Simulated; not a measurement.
A nudged elastic band was laid between two geometries of CH$_{5}$BrSeSi (9 atoms, charge 0, multiplicity 1).

Computed with RKS BLYP-D4/def2-SVP.

```yaml
movable_images: 7
climbing_image: yes
spring: 5.0 eV/Å²
optimiser: quadratic models (default)
start_path: through a guess of the saddle point
force_threshold: 0.03 eV/Å
iteration_limit: 60
end_points: relaxed
```

Image 0:

```xyz
9
Properties=species:S:1:pos:R:3
C -0.753 0.818 -0.484
Si -0.076 -0.713 0.384
Se 1.902 -0.283 1.502
Br 0.147 -2.350 -1.179
H -0.917 1.630 0.253
H -1.714 0.582 -0.985
H -0.039 1.176 -1.252
H -0.991 -1.229 1.449
H 2.531 0.324 0.295
```

Image 8:

```xyz
9
Properties=species:S:1:pos:R:3
C -0.894 0.695 -0.629
Si -0.967 -1.168 -0.081
Se 1.332 -0.930 1.487
Br 0.474 -2.061 -1.746
H -1.223 1.360 0.198
H -1.632 0.814 -1.454
H 0.087 1.041 -1.015
H 0.929 0.056 2.538
H 1.984 0.147 0.686
```

**Question.** What changes between the two ends?

**Answer.** Bonds broken: Si2–H8. Bonds formed: Se3–H8.

**Question.** Give the energies along the band, and the barrier.

**Answer.** The forces met the threshold. The highest image is number 4 of 0 to 8, 2.15 eV above the first end and 0.30 eV above the last; the last end lies 1.86 eV above the first. Neighbouring images differ by up to 1.7 eV, so the band resolves the path poorly. A vibrational analysis at the climbing image gives one clearly imaginary mode, 368i cm⁻¹: a first-order saddle point. The orbitals stay closed-shell, which can raise the energy where a bond breaks towards radicals; this wasn't checked here.

```csv
image,path coordinate (Å),energy (eV),Si2–H8 (Å),Se3–H8 (Å)
0,0.00,0.00,1.50,3.04
1,1.00,0.05,1.50,3.12
2,1.99,0.06,1.50,3.21
3,2.99,0.49,1.47,2.71
4,3.99,2.15,1.66,1.80
5,4.89,2.02,2.67,1.49
6,5.79,1.89,3.41,1.49
7,6.69,1.88,3.42,1.49
8,7.59,1.86,3.46,1.50
```

**Question.** What is the geometry of the highest image?

**Answer.** 
```xyz
9
Properties=species:S:1:pos:R:3
C -0.738 0.782 -0.675
Si -0.665 -0.889 0.249
Se 2.045 -0.555 1.147
Br -0.290 -2.475 -1.356
H -0.699 1.621 0.049
H -1.703 0.840 -1.222
H 0.088 0.884 -1.404
H 0.362 -1.055 1.540
H 1.688 0.800 1.656
```

Time of the run: 3.4 min on 2 threads of Intel(R) Xeon(R) Platinum 8488C (Sapphire Rapids), on a shared host, peak memory 0.19 GiB.
